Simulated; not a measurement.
Reaction (redistribution): `C[SiH2]C[SiH2]O` + `[SiH3][GaH][SH]` → `O[SiH2]C[SiH2]S` + `[CH3][GaH][SiH3]`

Isolated molecules relaxed with PBE0-D4/def2-TZVP; ΔE leaves out vibrations. CCSD(T)/CBS adds triple-zeta CCSD(T) − MP2 to the extrapolated MP2 energy (def2 sets, frozen cores). Functionals use def2-TZVPP. For Ga outer-core shells are correlated without core-valence functions, which leaves a few kJ/mol of doubt a bond. Scalar relativity is left out up to krypton. One conformer a species, not always the lowest.

| level | ΔE (kJ/mol) |
| --- | --- |
| ωB97M-V | 60.0 |
| B2PLYP | 60.5 |
| PBE | 58.9 |
| r2SCAN | 62.7 |
| PBE0 | 59.3 |
| HF/def2-TZVPP | 62.9 |
| MP2/def2-TZVPP | 58.4 |
| SCS-MP2/def2-TZVPP | 58.3 |

**Question.** What does CCSD(T)/CBS give? (Estimate.)

**Answer.** The program gave: +59.1 kJ/mol. The listed levels differ from it by 0.9, 1.4, -0.2, 3.6, 0.2, 3.8, -0.7, -0.8 kJ/mol.

Largest T1 diagnostic among the species: 0.014.

In def2-TZVPP, CCSD(T) changes the Hartree–Fock value by −3.3 kJ/mol (the triples alone add +0.4 kJ/mol) and MP2 changes it by −4.5 kJ/mol.

CCSD(T)/CBS has its own doubt, a few kJ/mol and more with outer-core shells, so smaller differences from it don't rank the levels.

Wall times of runs on species here: PBE0-D4/def2-TZVP vibrational analysis (2 runs), 2.4 to 2.5 min each. They ran on 2 threads of Intel Xeon Platinum 8259CL (where recorded). Some shared hosts; development build.
